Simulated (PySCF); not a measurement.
H6Ge2Mg (SMILES [GeH3][Mg][GeH3]), singlet, geometry from GFN2-xTB (such geometries of metal compounds can be far from the true shape).

Here is a job for PySCF.
```python
from pyscf import gto, scf, solvent

mol = gto.M(
    atom='''
Mg   -0.47428905    0.63651545   -0.53806087
Ge    1.83193587    0.14371701   -1.23691880
H     2.01671697   -1.38002919   -1.27948137
H     2.79507322    0.47041019   -2.36567130
H     2.81342402    0.39322952   -0.08457679
Ge   -1.71654869   -0.29852657    1.36782829
H    -1.56537794   -1.82646159    1.34993721
H    -0.94957252   -0.07574843    2.67763172
H    -3.11118497   -0.26568002    1.96978754
''',
    basis='6-31g',
    verbose=3,
)

mf = scf.RHF(mol)
mf = mf.PCM()
mf.with_solvent.method = 'IEF-PCM'
mf.with_solvent.eps = 4.7113
mf.kernel()
```

Problem. What does this run give for the nuclear repulsion energy, Mulliken (on the basis functions themselves) charges in atom order, total energy, HOMO-LUMO gap, dipole moment, HOMO energy?

Solution. 
```
Property                                                                                                                                              Result
------------------------------------------------------------------  ----------------------------------------------------------------------------------------
nuclear repulsion energy                                                                                                                         387.4239 Eh
Mulliken (on the basis functions themselves) charges in atom order  Mg1 0.93, Ge2 0.04, H3 -0.18, H4 -0.16, H5 -0.17, Ge6 0.04, H7 -0.18, H8 -0.17, H9 -0.16
total energy                                                                                                                                 -4353.088263 Ha
HOMO-LUMO gap                                                                                                                                       10.00 eV
dipole moment                                                                                                                                         6.67 D
HOMO energy                                                                                                                                         -9.00 eV
```
